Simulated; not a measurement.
Values are calculated unless marked as measured or tabulated.
All-electron atom: Am93+ in [He].

Level of theory: non-relativistic Kohn-Sham, LDA (Slater exchange, Perdew-Wang correlation), spin-unpolarised, spherical densities, point nucleus; relativity is left out, which matters for an element this heavy (a radial shooting solver on a logarithmic mesh with Libxc functionals).

Energy parts (eV):
| part | energy |
|---|---|
| total | -243750.41 |
| kinetic | 243742.92 |
| electron-nucleus | -489321.63 |
| Hartree | 3217.37 |
| exchange-correlation | -1389.07 |

Orbitals (lengths in bohr, moments of r in powers of bohr; r(max) is where P^2 peaks):
orbital,occ.,eigenvalue (eV),r(max)
1s,2,-120496.8,0.01056

The highest occupied level is 1s at -120497 eV. For comparison, the ionisation energy in NIST's Atomic Spectra Database is 139770 eV (theoretical). In exact Kohn-Sham theory the highest level is minus the ionisation energy; the functional's error, spin-orbit coupling or QED terms that a run lacks, the filling of open shells and the uncertainty of a tabulated value can all part the two. The density falls to 0.001 e/bohr^3 at r = 0.11 bohr. The electron density at the nucleus is 5.416e+05 e/bohr^3. Summed over all electrons, <r^2> = 0.0006714 bohr^2, which gives a Langevin (diamagnetic) susceptibility term of -0.000532 x 10^-6 cm^3/mol.

The calculation behind this took 0.01 s on one thread (processor not recorded).
